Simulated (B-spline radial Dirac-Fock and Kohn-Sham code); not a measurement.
**Binding energies of Bh⁶⁹⁺ at several levels of theory**

System: the Bh⁶⁹⁺ ion, 1s2 2s2 2p6 3s2 3p6 3d10 4s2 4p6 4d2 (predicted ground configuration).

The density-functional columns are spherical, spin-unpolarised Dirac-Kohn-Sham results without Breit or QED terms: −ε is minus the orbital energy of the initial state and ΔSCF the difference of two total energies. The reference in the last column comes from multi-electron Dirac-Fock with separately optimised hole states, Breit and Lamb-shift corrections added in first order. All numbers are from a B-spline atomic structure program, in eV; a selection of levels is shown. For the 1s level of heavy atoms much of the gap between ΔSCF and the reference is the Breit and QED part, -1277.6 eV here; for other levels the error of the functional can be larger.

```csv
level,LDA −ε,LDA ΔSCF,Dirac-Fock
K (1s),173561.7,174621.3,173319.9
L1 (2s),38023.8,38267.9,38235.1
L2 (2p1/2),37103.0,37418.9,37200.0
L3 (2p3/2),28707.6,28935.4,28901.8
M1 (3s),13129.4,13226.7,13288.1
M2 (3p1/2),12702.5,12807.4,12824.1
M3 (3p3/2),10631.9,10720.2,10757.8
M4 (3d3/2),9983.9,10086.8,10075.1
M5 (3d5/2),9604.4,9702.5,9701.3
N1 (4s),6234.6,6284.9,6296.6
N2 (4p1/2),6039.0,6090.6,6072.8
N3 (4p3/2),5328.0,5373.5,5369.5
"N4,5 (4d)",4958.9,5006.1,4998.2
```

Values without a named source are computed, but for edge energies of neutral atoms, which are taken from tables.
